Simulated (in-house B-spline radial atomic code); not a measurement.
Ionisation energies along the 43-electron series, configuration [Kr] 4d7, as differences of self-consistent energies. NIST's values go from ground level to ground level; the uncertainty of those that are theory runs from under 0.1 % in few-electron ions to several per cent in heavy many-electron ones. Computed with a radial B-spline atomic code at the basis-set limit: non-relativistic Hartree-Fock, average of the configuration, point nuclei.

This level leaves out relativity, spin-orbit splitting included, which matters for heavy ions.

```json
{"ion": "Dy23+", "configuration after": "[Kr] 4d6", "ionisation energy (eV)": "792.4", "IE/(q+1)² (eV)": "1.3757", "-ε less Coulomb ΔSCF (eV)": "1.3559", "tabulated value (eV)": "786", "tabulated kind": "tabulated theory", "computed minus tabulated (eV)": "6.4"}
{"ion": "Ho24+", "configuration after": "[Kr] 4d6", "ionisation energy (eV)": "848.3", "IE/(q+1)² (eV)": "1.3573", "-ε less Coulomb ΔSCF (eV)": "1.3592", "tabulated value (eV)": "842", "tabulated kind": "tabulated theory", "computed minus tabulated (eV)": "6.3"}
{"ion": "Er25+", "configuration after": "[Kr] 4d6", "ionisation energy (eV)": "905.9", "IE/(q+1)² (eV)": "1.3401", "-ε less Coulomb ΔSCF (eV)": "1.3625", "tabulated value (eV)": "899", "tabulated kind": "tabulated theory", "computed minus tabulated (eV)": "6.9"}
{"ion": "Tm26+", "configuration after": "[Kr] 4d6", "ionisation energy (eV)": "965.3", "IE/(q+1)² (eV)": "1.3241", "-ε less Coulomb ΔSCF (eV)": "1.3658", "tabulated value (eV)": "958", "tabulated kind": "tabulated theory", "computed minus tabulated (eV)": "7.3"}
{"ion": "Yb27+", "configuration after": "[Kr] 4d6", "ionisation energy (eV)": "1026.4", "IE/(q+1)² (eV)": "1.3091", "-ε less Coulomb ΔSCF (eV)": "1.369", "tabulated value (eV)": "1019", "tabulated kind": "tabulated theory", "computed minus tabulated (eV)": "7.4"}
{"ion": "Lu28+", "configuration after": "[Kr] 4d6", "ionisation energy (eV)": "1089.2", "IE/(q+1)² (eV)": "1.2951", "-ε less Coulomb ΔSCF (eV)": "1.3722", "tabulated value (eV)": "1081", "tabulated kind": "tabulated theory", "computed minus tabulated (eV)": "8.2"}
{"ion": "Hf29+", "configuration after": "[Kr] 4d6", "ionisation energy (eV)": "1153.7", "IE/(q+1)² (eV)": "1.2819", "-ε less Coulomb ΔSCF (eV)": "1.3754", "tabulated value (eV)": "1146", "tabulated kind": "tabulated theory", "computed minus tabulated (eV)": "7.7"}
{"ion": "Ta30+", "configuration after": "[Kr] 4d6", "ionisation energy (eV)": "1220.0", "IE/(q+1)² (eV)": "1.2695", "-ε less Coulomb ΔSCF (eV)": "1.3785", "tabulated value (eV)": "1211", "tabulated kind": "tabulated theory", "computed minus tabulated (eV)": "9.0"}
{"ion": "W31+", "configuration after": "[Kr] 4d6", "ionisation energy (eV)": "1288.0", "IE/(q+1)² (eV)": "1.2578", "-ε less Coulomb ΔSCF (eV)": "1.3816", "tabulated value (eV)": "1283.4", "tabulated kind": "semi-empirical", "computed minus tabulated (eV)": "4.6"}
{"ion": "Re32+", "configuration after": "[Kr] 4d6", "ionisation energy (eV)": "1357.7", "IE/(q+1)² (eV)": "1.2467", "-ε less Coulomb ΔSCF (eV)": "1.3846", "tabulated value (eV)": "1349", "tabulated kind": "tabulated theory", "computed minus tabulated (eV)": "8.7"}
{"ion": "Os33+", "configuration after": "[Kr] 4d6", "ionisation energy (eV)": "?", "IE/(q+1)² (eV)": "?", "-ε less Coulomb ΔSCF (eV)": "?", "tabulated value (eV)": "?", "tabulated kind": "tabulated theory", "computed minus tabulated (eV)": "?"}
{"ion": "Ir34+", "configuration after": "[Kr] 4d6", "ionisation energy (eV)": "1502.3", "IE/(q+1)² (eV)": "1.2264", "-ε less Coulomb ΔSCF (eV)": "1.3906", "tabulated value (eV)": "1493", "tabulated kind": "tabulated theory", "computed minus tabulated (eV)": "9.3"}
{"ion": "Pt35+", "configuration after": "[Kr] 4d6", "ionisation energy (eV)": "?", "IE/(q+1)² (eV)": "?", "-ε less Coulomb ΔSCF (eV)": "?", "tabulated value (eV)": "?", "tabulated kind": "tabulated theory", "computed minus tabulated (eV)": "?"}
{"ion": "Au36+", "configuration after": "[Kr] 4d6", "ionisation energy (eV)": "1653.7", "IE/(q+1)² (eV)": "1.208", "-ε less Coulomb ΔSCF (eV)": "1.3963", "tabulated value (eV)": "1644", "tabulated kind": "tabulated theory", "computed minus tabulated (eV)": "9.7"}
{"ion": "Hg37+", "configuration after": "[Kr] 4d6", "ionisation energy (eV)": "1732.1", "IE/(q+1)² (eV)": "1.1995", "-ε less Coulomb ΔSCF (eV)": "1.3991", "tabulated value (eV)": "1723", "tabulated kind": "tabulated theory", "computed minus tabulated (eV)": "9.1"}
{"ion": "Tl38+", "configuration after": "[Kr] 4d6", "ionisation energy (eV)": "1812.1", "IE/(q+1)² (eV)": "1.1914", "-ε less Coulomb ΔSCF (eV)": "1.4018", "tabulated value (eV)": "1802", "tabulated kind": "tabulated theory", "computed minus tabulated (eV)": "10.1"}
{"ion": "Pb39+", "configuration after": "[Kr] 4d6", "ionisation energy (eV)": "1893.8", "IE/(q+1)² (eV)": "1.1836", "-ε less Coulomb ΔSCF (eV)": "1.4045", "tabulated value (eV)": "1884", "tabulated kind": "tabulated theory", "computed minus tabulated (eV)": "9.8"}
{"ion": "Bi40+", "configuration after": "[Kr] 4d6", "ionisation energy (eV)": "1977.3", "IE/(q+1)² (eV)": "1.1763", "-ε less Coulomb ΔSCF (eV)": "1.4071", "tabulated value (eV)": "1967", "tabulated kind": "tabulated theory", "computed minus tabulated (eV)": "10.3"}
{"ion": "Po41+", "configuration after": "[Kr] 4d6", "ionisation energy (eV)": "2062.5", "IE/(q+1)² (eV)": "1.1692", "-ε less Coulomb ΔSCF (eV)": "1.4097", "tabulated value (eV)": "2052", "tabulated kind": "tabulated theory", "computed minus tabulated (eV)": "10.5"}
{"ion": "At42+", "configuration after": "[Kr] 4d6", "ionisation energy (eV)": "?", "IE/(q+1)² (eV)": "?", "-ε less Coulomb ΔSCF (eV)": "?", "tabulated value (eV)": "?", "tabulated kind": "tabulated theory", "computed minus tabulated (eV)": "?"}
{"ion": "Rn43+", "configuration after": "[Kr] 4d6", "ionisation energy (eV)": "2237.9", "IE/(q+1)² (eV)": "1.156", "-ε less Coulomb ΔSCF (eV)": "1.4147", "tabulated value (eV)": "2227", "tabulated kind": "tabulated theory", "computed minus tabulated (eV)": "10.9"}
{"ion": "Fr44+", "configuration after": "[Kr] 4d6", "ionisation energy (eV)": "2328.2", "IE/(q+1)² (eV)": "1.1497", "-ε less Coulomb ΔSCF (eV)": "1.4171", "tabulated value (eV)": "2317", "tabulated kind": "tabulated theory", "computed minus tabulated (eV)": "11.2"}
```

Fill in the row of Os33+.

ionisation energy (eV): 1429.1; IE/(q+1)² (eV): 1.2363; -ε less Coulomb ΔSCF (eV): 1.3876; tabulated value (eV): 1420; computed minus tabulated (eV): 9.1.

Fill in the row of Pt35+.

ionisation energy (eV): 1577.2; IE/(q+1)² (eV): 1.2169; -ε less Coulomb ΔSCF (eV): 1.3934; tabulated value (eV): 1567; computed minus tabulated (eV): 10.2.

Fill in the row of At42+.

ionisation energy (eV): 2149.3; IE/(q+1)² (eV): 1.1624; -ε less Coulomb ΔSCF (eV): 1.4122; tabulated value (eV): 2139; computed minus tabulated (eV): 10.3.

Cost: 44 timed runs behind this needed 0.04 to 0.25 s of wall time each (median 0.07 s), on one thread (processor not recorded).
